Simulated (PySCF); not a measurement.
Simulated absorption spectrum

fac-Mo(tacn)(CO)3, C9H15MoN3O3 (singlet state).
Structure used (PBE0-D3(BJ)/def2-SVP), in Å, numbered top down from 1:
```xyz
31
C9H15MoN3O3 angstrom
Mo    -0.8974   -0.7770   -0.9285
N     -0.6417    1.4931   -0.6321
C      0.7242    1.8727   -0.9855
C      1.7639    0.9219   -0.4022
N      1.3834   -0.4842   -0.5755
C      1.7187   -1.3631    0.5423
C      0.7169   -1.2327    1.7169
N     -0.5106   -0.5103    1.3606
C     -0.5571    0.8995    1.7793
C     -1.1291    1.8198    0.7056
H     -1.2854    1.8705   -1.3225
H      0.9650    2.9087   -0.6752
H      0.7832    1.8348   -2.0835
H      2.7444    1.1376   -0.8612
H      1.8940    1.1128    0.6719
H      1.7766   -0.8605   -1.4346
H      2.7483   -1.1862    0.9095
H      1.6801   -2.3889    0.1532
H      1.1998   -0.7531    2.5868
H      0.4364   -2.2456    2.0362
H     -1.3199   -1.0107    1.7167
H     -1.1510    1.0229    2.7009
H      0.4620    1.2152    2.0422
H     -0.9153    2.8708    0.9851
H     -2.2219    1.7003    0.6720
C     -0.9525   -0.8084   -2.8583
O     -0.9620   -0.8119   -4.0254
C     -2.8280   -0.8306   -0.9438
O     -3.9954   -0.8401   -0.9283
C     -0.9056   -2.7102   -0.9643
O     -0.8853   -3.8776   -0.9650
```

Level of theory: PySCF 2.14.0, density-fitted response routines, TDDFT CAM-B3LYP/def2-SVPD, vertical, gas phase, core orbitals frozen in the response, def2 core potentials past Kr. Spin–orbit coupling is left out.

Each state is given a Gaussian of 0.4 eV full width at half maximum, with ε(max) = 2.175×10⁸ f / Δν̃ (Δν̃ the width in cm⁻¹). The width is an assumption, not a result. The curve ends short of the highest state used, and states not computed would add to its high-energy end.

λ (nm), ε (L mol⁻¹ cm⁻¹) and a bar:
```
    304.1       2248 ##############
    310.8       3717 ######################
    317.5       4808 #############################
    324.2       4987 ##############################
    330.9       4279 ##########################
    337.7       3148 ###################
    344.4       2127 #############
    351.1       1417 #########
    357.8        986 ######
    364.5        717 ####
    371.3        519 ###
    378.0        361 ##
    384.7        236 #
    391.4        143 #
    398.1         81 
    404.9         43 
    411.6         21 
    418.3         10 
    425.0          5 
    431.7          2 
    438.4          1 
    445.2          0 
    451.9          0 
    458.6          0
```

Q: Where are the band maxima, and which computed states make them?

A: 322 nm (3.85 eV), ε about 5000, made up of S5 (39%) and S6 (52%) (ε in L mol⁻¹ cm⁻¹; maxima over ε = 5, shares over 10%). The states used: S1 3.30 eV (f 0.0002); S2 3.44 eV (f 0.0024); S3 3.47 eV (f 0.0005); S4 3.47 eV (f 0.0058); S5 3.83 eV (f 0.030); S6 3.85 eV (f 0.039); S7 3.93 eV (f 0.0016); S8 3.95 eV (f 0.0048); S9 4.08 eV (f 0.0021); S10 4.68 eV (f 0.0008).

Q: Coming from long wavelengths, where does ε first pass 100 L mol⁻¹ cm⁻¹?

A: At about 396 nm (3.13 eV), 0.17 eV below S1.

Q: Does any computed singlet lie in the visible range?

A: No computed singlet lies in the visible range (380 to 750 nm); the lowest, at 375 nm, stands 0.04 eV above its violet end (3.26 eV); a Tamm–Dancoff triplet lies at 414 nm, without intensity as long as spin–orbit coupling is left out.

Q: What would ε be at 3.85 eV, the highest of these maxima, with half the width (0.2 eV)?

A: About 9540 L mol⁻¹ cm⁻¹ against 5040, a factor of about 1.9; a lone state at its own centre would give exactly 2.

The run took 7.6 min wall, 16 min CPU (with the writing of density and orbital grids) on an Intel Xeon Platinum 8259CL at 2.50 GHz with 2 threads (shared host), and the process peaked at 4.8 GiB of memory.
